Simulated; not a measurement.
A set of 12 reactions (atomization), with CCSD(T)/CBS values in kJ/mol:

```tsv
reaction	ΔE
`OP(O)[SeH]` → 3 H• + 2 O• + P• + Se•	2271.5
`O=C1CCSC1` → 4 C• + 6 H• + O• + S•	5017.7
`O[SiH](O)S[SiH2]`• → 5 H• + 2 O• + S• + 2 Si•	3458.2
`CCOC` → 3 C• + 8 H• + O•	4585.4
`COCC=S` → 3 C• + 6 H• + O• + S•	4208.4
`CB1CC1` → B• + 3 C• + 7 H•	4313.7
`C[CH]([SiH3])[SnH3]` → 2 C• + 10 H• + Si• + Sn•	4470.2
`OBN[SiH3]` → B• + 6 H• + N• + O• + Si•	3634.8
`[Cl][Sn]([Cl])([Cl])[Cl]` → 4 Cl• + Sn•	1340.4
`O=[CH][AlH][OH]` → Al• + C• + 3 H• + 2 O•	2610.1
`CC(F)=C=C[SiH3]` → 4 C• + F• + 7 H• + Si•	5091.5
`C=C1OC1(F)F` → 3 C• + 2 F• + 2 H• + O•	3430.2
```

Calculated with an electronic-structure code (gas phase, PBE0-D4/def2-TZVP geometries, no zero-point term in ΔE). CCSD(T)/CBS adds triple-zeta CCSD(T) − MP2 to the extrapolated MP2 energy (def2 sets, frozen cores). This one scheme is used for every species, atoms too. DFT in def2-TZVPP. B3LYP here is the variant with VWN-RPA as its local correlation; programs differ in this. Open shells (•) are unrestricted, without spin–orbit coupling. Spin–orbit coupling would lower the free atoms: a little for Al, B, C, Cl, F, O, S, Si; clearly for Se; strongly for Sn. def2 core potentials past Kr. Bonds to Se, Sn are less sure, by a few kJ/mol each and by 10 to 20 or more in all where they break to atoms, as the def2 sets lack core-valence functions. Scalar relativity is left out up to krypton. One conformer a species, not always the lowest.

(1) Give the mean, mean absolute and largest difference (level minus CCSD(T)/CBS, kJ/mol) for: PBE-D4, PBE0-D4, B3LYP-D4, B2PLYP, PBE0, HF/def2-TZVPP, MP2/def2-TZVPP, SCS-MP2/def2-TZVPP, CCSD/def2-TZVPP, HF/def2-QZVPP, MP2/def2-QZVPP, HF/CBS(def2), MP2/CBS(def2), CCSD/CBS(def2). (Best estimate.)

The largest T1 diagnostic in the set is 0.018, for Al• (customary mark 0.045).

CCSD(T)/CBS is a level of theory with its own doubt, and the functionals carry their triple-zeta basis error, so these figures describe this set and don't rank the functionals.

Results:

(1) The calculation gave: 
| level | mean | mean absolute | largest |
| --- | --- | --- | --- |
| PBE-D4 | 83.2 | 87.9 | 214.7 |
| PBE0-D4 | 6.7 | 41.2 | 70.1 |
| B3LYP-D4 | -8.0 | 19.8 | -67.7 |
| B2PLYP | -45.8 | 45.8 | -85.0 |
| PBE0 | -10.8 | 42.1 | -73.5 |
| HF/def2-TZVPP | -1043.7 | 1043.7 | -1414.8 |
| MP2/def2-TZVPP | -33.3 | 42.2 | -131.8 |
| SCS-MP2/def2-TZVPP | -58.9 | 58.9 | -100.4 |
| CCSD/def2-TZVPP | -163.5 | 163.5 | -222.2 |
| HF/def2-QZVPP | -1037.9 | 1037.9 | -1409.9 |
| MP2/def2-QZVPP | 27.5 | 39.9 | 111.6 |
| HF/CBS(def2) | -1037.0 | 1037.0 | -1409.2 |
| MP2/CBS(def2) | 69.1 | 75.0 | 152.0 |
| CCSD/CBS(def2) | -61.2 | 61.2 | -92.3 |

Wall times of runs on species here (5 to 14 atoms): PBE-D4/def2-TZVPP single point (12 runs), 1.6 to 11 s each on 2 to 4 threads, plus one NVIDIA H100 GPU for one of the runs; PBE0-D4/def2-TZVPP single point (12 runs), 1.9 to 17 s each on 2 to 4 threads, plus one NVIDIA H100 GPU for one of the runs; MP2/def2-QZVPP single point (11 runs), 3.7 to 48 s each on 2 to 4 threads, plus one NVIDIA H100 GPU for 2 of the runs; CCSD(T)/def2-QZVPP single point, 19 s on one NVIDIA H100 GPU, with 2 threads; CCSD(T)/def2-TZVPP single point (12 runs), 4.2 s to 7.3 min each on 2 to 4 threads, plus one NVIDIA H100 GPU for 2 of the runs; PBE0-D4/def2-TZVP vibrational analysis (7 runs), 73 s to 5.6 min each on 2 to 4 threads. They ran on various AMD EPYC, Arm Neoverse and Intel Xeon processors (where recorded). Some hosts and some GPUs were shared, so the times are rough. The program was a development build.
